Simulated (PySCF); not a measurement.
Isomers of [C8H18P]-.

All values: PBE0/pcSseg-1 (PySCF) at GFN2-xTB geometries, gas phase, one conformer each.

Task: Rank by HOMO–LUMO gap, lowest first.
A. `[CH3:1][CH2:2][CH2:3][P-:4][C:5]([CH3:6])([CH3:7])[CH2:8][CH3:9]` (charge -1) with C1–C2–C3–P4 -176°, C2–C3–P4–C5 -170°, C3–P4–C5–C6 -168°, P4–C5–C8–C9 56°
B. `[CH3:1][CH2:2][CH2:3][CH2:4][P-:5][C:6]([CH3:7])([CH3:8])[CH3:9]` (charge -1) with C1–C2–C3–C4 179°, C2–C3–C4–P5 178°, C3–C4–P5–C6 165°
C. `[CH3:1][CH2:2][C@H:3]([CH3:4])[P-:5][C:6]([CH3:7])([CH3:8])[CH3:9]` (charge -1) with C1–C2–C3–C4 -170°, C2–C3–P5–C6 -134°

Result: B (3.31 eV), A (3.83 eV), C (4.06 eV).

All values together:

| SMILES | HOMO (eV) | LUMO (eV) | lowest IAO charge (e) | highest IAO charge (e) | lowest Hirshfeld charge (e) | highest Hirshfeld charge (e) |
| --- | --- | --- | --- | --- | --- | --- |
| CC(C)(C)[P-]C(C)(C)C | 1.02 | 5.04 | -0.444 (P) | +0.131 (H) | -0.322 (P) | +0.021 (H) |
| CC[C@H](C)[P-]C(C)(C)C | 1.00 | 5.06 | -0.422 (C/P) | +0.153 (H) | -0.304 (P) | +0.022 (H) |
| CCCC[P-]C(C)(C)C | 1.25 | 4.56 | -0.444 (P) | +0.129 (H) | -0.375 (P) | +0.029 (H) |
| CCC[P-]C(C)(C)CC | 1.11 | 4.94 | -0.429 (C) | +0.155 (H) | -0.326 (P) | +0.024 (H) |

Conformers: `[CH3:1][CH2:2][C@H:3]([CH3:4])[P-:5][C:6]([CH3:7])([CH3:8])[CH3:9]` (charge -1) with C1–C2–C3–C4 -170°, C2–C3–P5–C6 -134°; `[CH3:1][CH2:2][CH2:3][CH2:4][P-:5][C:6]([CH3:7])([CH3:8])[CH3:9]` (charge -1) with C1–C2–C3–C4 179°, C2–C3–C4–P5 178°, C3–C4–P5–C6 165°; `[CH3:1][CH2:2][CH2:3][P-:4][C:5]([CH3:6])([CH3:7])[CH2:8][CH3:9]` (charge -1) with C1–C2–C3–P4 -176°, C2–C3–P4–C5 -170°, C3–P4–C5–C6 -168°, P4–C5–C8–C9 56°.

Run times: 4 timed runs behind this (PBE0/pcSseg-1 NMR shielding; inputs of 27 atoms) needed 72 s to 3.1 min of wall time each, on one thread of AMD EPYC 7R43 or Arm Neoverse V1 (where recorded). Some hosts were shared, so the times are rough.
